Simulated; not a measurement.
The numbers below are computed, except where a source is named.
All-electron atom: Sr XXXIV in 1s1 2s2 2p2 (not the ground configuration). Level of theory: Dirac Kohn-Sham, LDA (Slater exchange, Perdew-Wang correlation), spin-unpolarised, spherical densities, point nucleus; open shells are shared between the two j in proportion to 2j + 1 (a radial shooting solver on a logarithmic mesh with Libxc functionals).

Radial electron density D(r) = 4 pi r^2 rho(r):

| r (bohr) | D(r) (e/bohr) |
|---|---|
| 0.003761 | 3.404 |
| 0.00414 | 3.976 |
| 0.004557 | 4.631 |
| 0.005016 | 5.377 |
| 0.005521 | 6.220 |
| 0.006078 | 7.168 |
| 0.00669 | 8.224 |
| 0.007364 | 9.390 |
| 0.008106 | 10.67 |
| 0.008923 | 12.05 |
| 0.009822 | 13.52 |
| 0.01081 | 15.06 |
| 0.0119 | 16.65 |
| 0.013 | 18.12 |
| 0.01431 | 19.70 |
| 0.01575 | 21.19 |
| 0.01733 | 22.55 |
| 0.01908 | 23.70 |
| 0.021 | 24.58 |
| 0.02312 | 25.12 |
| 0.02545 | 25.29 |
| 0.02801 | 25.04 |
| 0.03083 | 24.39 |
| 0.03394 | 23.36 |
| 0.03736 | 22.05 |
| 0.04113 | 20.57 |
| 0.04527 | 19.11 |
| 0.04983 | 17.85 |
| 0.05485 | 16.99 |
| 0.0599 | 16.71 |
| 0.06593 | 17.06 |
| 0.07258 | 18.13 |
| 0.07989 | 19.81 |
| 0.08794 | 21.91 |
| 0.0968 | 24.09 |
| 0.1066 | 25.96 |
| 0.1173 | 27.12 |
| 0.1291 | 27.24 |
| 0.1421 | 26.13 |
| 0.1564 | 23.82 |
| 0.1722 | 20.53 |
| 0.1895 | 16.64 |
| 0.2086 | 12.62 |
| 0.2297 | 8.905 |
| 0.2528 | 5.806 |
| 0.2761 | 3.638 |
| 0.3039 | 1.998 |
| 0.3345 | 0.9906 |
| 0.3682 | 0.4394 |
| 0.4053 | 0.1725 |
| 0.4461 | 0.05920 |
| 0.4911 | 0.01755 |
| 0.5406 | 0.004426 |

D(r) has 2 maxima, at r = 0.0252, 0.124 bohr, and minima at 0.0599 bohr, inside which lie 1.10 electrons.

Time and hardware: the calculation behind this took 0.04 s (wall time) on one thread (processor not recorded).
